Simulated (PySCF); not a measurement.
# Polarisability and C₆ of No(61+) (nobelium, charge +61)

[Kr] 4d5, high-spin 6S determinant. Computed with PySCF 2.14 in an even-tempered Gaussian basis (18 s from 9.5 bohr⁻², ratio 2.5; 14 p from 12 bohr⁻², ratio 2.5; 8 d from 12 bohr⁻², ratio 2.5; 4 f from 54 bohr⁻², ratio 2.7; 3 g from 81 bohr⁻², ratio 2.7), with the spin-free X2C one-electron Hamiltonian (Gaussian nucleus). Coupled (time-dependent) response in atomic units; α is the mean over directions.

```
method  mean α (bohr³)  C₆ (like pair)      S(−4)
   UHF        0.006845        0.001003  1.405e-05
```

S(−4) is the Cauchy moment in α(ω) = α(0) + S(−4) ω² + …

α(iu) at UHF:

| u (hartree) | α(iu) (bohr³) |
| --- | --- |
| 0 | 0.006845 |
| 3.00 | 0.006721 |
| 6.00 | 0.006384 |
| 12.0 | 0.005387 |
| 18.0 | 0.004393 |
| 24.0 | 0.003601 |
| 30.0 | 0.003007 |
| 45.0 | 0.002087 |
| 60.0 | 0.001584 |
| 90.0 | 0.001058 |
| 150 | 0.0006165 |

A single London oscillator, α(iu) = α/(1 + u²/ω²), gives C₆ = (3/4) ω α². Matching the computed C₆ needs ω = 4 × 0.001003 / (3 × 0.006845²) = 28.5 hartree.

For an ion, C₆ is the dispersion term alone; charge-induced terms of lower order in 1/R come first.

Spin-orbit coupling, which splits the p, d and f shells strongly at this Z, is absent. Spin-orbit coupling is strong in this species (close to jj coupling), so the high-spin LS determinant is a model state, not a physical level.
